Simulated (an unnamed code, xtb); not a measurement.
Two structures of C3H8BGaO

Structure a: a singlet given by its coordinates. Structure b: a singlet given by its coordinates. Both are isolated molecules in the gas phase, relaxed with r2SCAN-D4/def2-SVP.

a (Å):

| atom | x (Å) | y (Å) | z (Å) |
| --- | --- | --- | --- |
| C | 2.1093 | -0.6690 | -1.9606 |
| C | -0.6529 | 1.7505 | 0.9945 |
| C | 0.6576 | 2.3284 | 0.6444 |
| B | -1.0971 | 0.4944 | 0.0475 |
| Ga | 0.6723 | -0.1452 | -0.7280 |
| O | 1.4830 | 1.7602 | -0.0820 |
| H | -1.3994 | 0.9110 | -1.0914 |
| H | -1.9194 | -0.2825 | 0.4838 |
| H | 1.9054 | -1.6286 | -2.4588 |
| H | 3.0589 | -0.7566 | -1.4074 |
| H | 2.2431 | 0.1083 | -2.7312 |
| H | -0.5309 | 1.4283 | 2.0538 |
| H | -1.3838 | 2.5794 | 1.0729 |
| H | 0.9543 | 3.3219 | 1.0531 |

Close contacts (Å): C1–Ga5 1.96, C2–C3 1.47, C2–B4 1.63, C3–O6 1.24, B4–Ga5 2.03, Ga5–O6 2.17, C1–H9 1.10, C1–H10 1.10, C1–H11 1.10, C2–H12 1.11, C2–H13 1.11, C3–H14 1.11, B4–H7 1.25, B4–H8 1.21.

b (Å):

```xyz
14

C    -1.0283   -0.7710    0.6952
C     0.2466   -1.0274    0.1001
C     0.3416    2.2751    0.9998
B    -2.2645   -0.7993   -0.1909
Ga   -0.6732    1.2031   -0.2878
O     0.6307   -0.2947   -0.8518
H    -3.3567   -0.6911    0.3143
H    -2.1541   -0.9622   -1.3824
H    -1.1423   -0.9520    1.7725
H     0.9328   -1.8237    0.4579
H    -1.5924    1.6957   -1.4424
H     0.8866    3.0812    0.4840
H    -0.3424    2.7448    1.7247
H     1.0657    1.6613    1.5560
```

Close contacts (Å): C1–C2 1.43, C1–B4 1.52, C1–Ga5 2.23, C2–O6 1.26, C3–Ga5 1.96, B4–Ga5 2.56, Ga5–O6 2.06, C1–H9 1.10, C2–H10 1.11, C3–H12 1.10, C3–H13 1.10, C3–H14 1.10, B4–H7 1.21, B4–H8 1.21, Ga5–H11 1.56.

Q: Estimate E(b) − E(a) at the level CCSD(T)/def2-SVP + ΔMP2/def2-TZVPP.

A: Too close to call at this level: CCSD(T)/def2-SVP + ΔMP2/def2-TZVPP gives E(b) − E(a) = +0.24 kcal/mol.

How the difference moves with the method:

```csv
level,geometry,E(b) − E(a) (kcal/mol),departure from the last row (kcal/mol),"job, with rough time for the two"
r2SCAN-D4/def2-SVP,r2SCAN-D4/def2-SVP,+4.27,+4.03,"optimisation, 74 s"
HF/def2-SVP,r2SCAN-D4/def2-SVP,−1.83,−2.08,part of the CCSD(T) run
MP2/def2-SVP,r2SCAN-D4/def2-SVP,+1.18,+0.94,part of the CCSD(T) run
CCSD(T)/def2-SVP,r2SCAN-D4/def2-SVP,+1.94,+1.69,single point
CCSD(T)/def2-SVP + ΔMP2/def2-TZVPP,r2SCAN-D4/def2-SVP,+0.24,,"single point, 73 s"
```

The largest departure from CCSD(T)/def2-SVP + ΔMP2/def2-TZVPP is that of r2SCAN-D4/def2-SVP, 4.03 kcal/mol. Levels run at GFN2-xTB geometries aren't shown. The last row adds to CCSD(T) the change of the MP2 difference between the two basis sets, here −1.69 kcal/mol.

With thermal terms from frequencies at re-optimised GFN2-xTB minima (ideal gas, soft modes damped towards free rotors, one conformer each, 298.15 K, 1 atm): on the last row, ΔE + ΔZPE = −3.14, ΔH = −2.78, ΔG = −3.71 kcal/mol.

The correlated steps freeze 14 core orbitals; the filled d shell of Ga is correlated, in a basis made for valence electrons. Run with the unnamed code, xtb 6.7.1; the last row on 2 threads of Intel(R) Xeon(R) 6975P-C (Granite Rapids) on a shared host.

Wall-clock times with 14 atoms in the input: unnamed code (9 runs), 0.52 to 78 s each. They ran on 2 threads of Intel Xeon 6975P-C (Granite Rapids). The machines were shared, so the times are rough. The unnamed code was a development build.
